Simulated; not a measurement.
Reaction (redistribution): `C#C[SiH](Cl)OC` + `[Cl][Sn]([Cl])([Cl])[Cl]` → `CO[SiH](Cl)Cl` + `C#[C][Sn]([Cl])([Cl])[Cl]`

Calculated with an electronic-structure code (gas phase, PBE0-D4/def2-TZVP geometries, no zero-point term in ΔE). CCSD(T)/CBS adds triple-zeta CCSD(T) − MP2 to the extrapolated MP2 energy (def2 sets, frozen cores). Functionals use def2-TZVPP. Elements past krypton have def2 core potentials. For Sn outer-core shells are correlated without core-valence functions, which leaves a few kJ/mol of doubt a bond. One conformer a species, not always the lowest.

`C#C[SiH](Cl)OC`:

Cartesian coordinates in Å:
```
C 0.848 -0.888 2.364
C 0.948 -0.557 1.208
Si 1.104 -0.026 -0.525
Cl 1.037 -1.723 -1.676
O -0.090 0.992 -0.929
C -1.471 0.723 -0.788
H 0.763 -1.184 3.384
H 2.375 0.670 -0.773
H -1.784 -0.070 -1.472
H -1.713 0.427 0.237
H -2.015 1.636 -1.031
```

`[Cl][Sn]([Cl])([Cl])[Cl]`:

Z-matrix (Å, degrees):
```
Sn
Cl 1 2.288
Cl 1 2.288 2 109.5
Cl 1 2.287 2 109.5 3 120.0
Cl 1 2.288 2 109.5 3 -120.0
```

`CO[SiH](Cl)Cl`:

Cartesian coordinates in Å:
```
C -0.197 0.359 -1.342
O 0.600 0.519 -0.184
Si 0.373 -0.191 1.247
Cl -1.456 0.298 2.017
Cl 0.437 -2.226 1.067
H -1.229 0.665 -1.151
H 0.224 0.992 -2.124
H -0.187 -0.681 -1.681
H 1.435 0.264 2.151
```

`C#[C][Sn]([Cl])([Cl])[Cl]`:

Cartesian coordinates in Å:
```
C -0.618 -0.067 -2.138
C -0.283 -0.031 -0.982
Sn 0.285 0.031 0.984
Cl -1.460 -0.553 2.354
Cl 0.975 2.139 1.567
Cl 2.017 -1.421 1.378
H -0.915 -0.098 -3.162
```

Q: Is it downhill or uphill in electronic energy at CCSD(T)/CBS, and by how much? (Best estimate.)

A: the program gave: Nearly level: ΔE = +0.7 kJ/mol.

Q: What do these levels give: PBE-D4, revPBE-D4, r2SCANh-D4, r2SCAN0-D4, CAM-B3LYP-D4, ωB97M-V, PBE0, r2SCAN0, HF/def2-SVP, MP2/def2-SVP, HF/def2-TZVPP, HF/CBS(def2)? (Best estimate.)

A: Computed: PBE-D4 8.9, revPBE-D4 9.3, r2SCANh-D4 6.6, r2SCAN0-D4 4.9, CAM-B3LYP-D4 5.4, ωB97M-V 1.4, PBE0 5.5, r2SCAN0 4.8, HF/def2-SVP 7.6, MP2/def2-SVP 2.8, HF/def2-TZVPP 4.7, HF/CBS(def2) 6.5 kJ/mol.

Largest T1 diagnostic among the species: 0.012.

From BLYP to BHLYP (50 % exact exchange), in def2-TZVPP and without D4, ΔE moves by −6.0 kJ/mol. In def2-TZVPP, CCSD(T) changes the Hartree–Fock value by −8.9 kJ/mol (the triples alone add −0.4 kJ/mol) and MP2 changes it by −10.7 kJ/mol.

Wall times of runs on species here (5 to 11 atoms): revPBE-D4/def2-TZVPP single point (4 runs), 1.4 to 7 s each on 2 to 4 threads, plus one NVIDIA H100 GPU for one of the runs; B3LYP-D4/def2-TZVPP single point (4 runs), 4.2 to 18 s each on 2 to 4 threads, plus one NVIDIA H100 GPU for one of the runs; B97M-V/def2-TZVPP single point (4 runs), 6 to 21 s each on 2 to 4 threads, plus one NVIDIA H100 GPU for one of the runs; PBE0-D4/def2-TZVP vibrational analysis (3 runs), 2.3 to 3.1 min each on 4 threads. They ran on various AMD EPYC and Arm Neoverse processors (where recorded). Some hosts and some GPUs were shared with other jobs. The program was a development build.
